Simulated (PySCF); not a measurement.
Identify the unknown among the candidates.

All candidates are C6H10O.

| technique | computed result |
| --- | --- |
| Polarisability | 78.8 au [B3LYP/def2-SVPD] |
| Dipole | 1.51 D [B3LYP/def2-SVPD] |
| UV, first state | lowest singlet excitation: 5.89 eV (211 nm, f = 0.003) [TDDFT B3LYP/def2-SVPD] |
| UV, strongest line | among the 6 lowest singlet transitions: S4 at 6.73 eV (184 nm, f = 0.101) [TDDFT B3LYP/def2-SVPD] |
| Rotational structure | rotational constants A, B, C: 3.400, 2.024, 1.362 GHz [PBE0-D3(BJ)/def2-SVP] |

Electronic properties: PySCF, gas phase, density fitting. Levels stand in brackets. One conformer (not necessarily the lowest) at the PBE0-D3(BJ)/def2-SVP geometry, without solvent, vibrations or thermal averaging.

Question: Which candidate is it?
A. `C=CC(=O)C(C)C`
B. `COC1C(C)=C1C`
C. `C1C[C@H]2CC[C@@H]1O2`

Answer: B. It is `COC1C(C)=C1C`. Numbering: `[CH3:1][O:2][CH:3]1[C:4]([CH3:5])=[C:6]1[CH3:7]`. Its formula, C6H10O, gives 2 degrees of unsaturation: 1 ring and 1 π bond in the structure found. The optimised geometry has point group C1 and is an asymmetric top.

The others, at the same levels:
- `C=CC(=O)C(C)C` fails: its computed lowest singlet excitation is 3.58 eV (346 nm, f = 0.000) (against 5.89 eV), rotational constant A is 4.708 GHz (against 3.400 GHz) and smallest rotational constant is 1.456 GHz (against 1.362 GHz).
- `C1C[C@H]2CC[C@@H]1O2` fails: its computed lowest singlet excitation is 6.70 eV (185 nm, f = 0.016) (against 5.89 eV), static isotropic polarisability is 69.2 au (against 78.8 au) and rotational constant A is 3.975 GHz (against 3.400 GHz).

Each candidate is one conformer, not necessarily the lowest. The conformers computed, where there is a choice (atom-mapped SMILES and torsion angles):
- `[CH3:1][O:2][CH:3]1[C:4]([CH3:5])=[C:6]1[CH3:7]`: C1–O2–C3–C4 153°
- `[CH2:1]=[CH:2][C:3](=[O:4])[CH:5]([CH3:6])[CH3:7]`: C1–C2–C3–O4 -2°, C2–C3–C5–C6 -71°

The conformers of `C1C[C@H]2CC[C@@H]1O2` aren't listed.

Wall times with 17 atoms in the input: PBE0-D3(BJ)/def2-SVP geometry optimisation (3 runs), 25 s to 2 min each; TDDFT B3LYP/def2-SVPD (3 runs), 49 s to 2.7 min each. They ran on one thread (processor not recorded). This isn't a like-for-like benchmark.
